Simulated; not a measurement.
Coupled-cluster diagnostics for BC₄ (the lowest doublet isomer of a short search).

Geometry of the doublet (r2SCAN-D4/def2-SVP):

```xyz
5

B     2.587    0.226    0.536
C    -2.540   -0.222   -0.526
C     1.241    0.108    0.257
C    -1.279   -0.112   -0.265
C    -0.009   -0.001   -0.002
```

Correlated methods freeze 5 core orbitals. In CCSD on the charge 0 quartet the largest single amplitude is 0.24, so its Hartree–Fock determinant may place the open shell otherwise than the density functionals do. At PBE0-D4/def2-TZVP a triplet of charge 1 lies 1.79 eV below the restricted singlet at the same geometry. The structure comes from a short search, and lower isomers may exist.

Geometry of the charge 0 quartet (r2SCAN-D4/def2-SVP):

```xyz
5

B     2.331   -0.883    0.952
C    -2.258    0.855   -0.922
C     1.102   -0.417    0.450
C    -1.169    0.442   -0.477
C    -0.007    0.003   -0.003
```

Problem. Estimate the CCSD(T) correlation energy, the shares of MP2 and (T), T1 and the reference's ⟨S²⟩ for: charge 0, doublet, own geometry in def2-TZVPP; charge 0, quartet, own geometry in def2-TZVPP; charge 1, singlet, vertical in def2-TZVPP; and the rough time on 4 threads of Intel Xeon Platinum 8259CL on a shared host.

Solution. 
```csv
state,basis,correlation (eV),MP2 share (%),(T) share (%),T1,⟨S²⟩ (pure),wall time,remarks
"charge 0, doublet, own geometry",def2-TZVPP,-18.109,87.7,7.1,0.065,1.73 (0.75),29 s,"flagged by the program, large T1 (0.065), spin-contaminated (⟨S²⟩ 1.73)"
"charge 0, quartet, own geometry",def2-TZVPP,-16.520,82.4,6.2,0.072,4.88 (3.75),51 s,"large T1 (0.072), spin-contaminated (⟨S²⟩ 4.88)"
"charge 1, singlet, vertical",def2-TZVPP,-20.258,84.0,10.7,0.080,0.00 (0.00),51 s,"flagged by the program, large T1 (0.080), restricted SCF unstable"
```
Customary marks for T1 are 0.02 (closed shells), 0.045 (open shells) and about 0.05 (3d metals). T1 exceeds 0.02 in 3 of 3 rows and 0.045 in 3; the higher it lies, the less the single-reference result can be trusted.
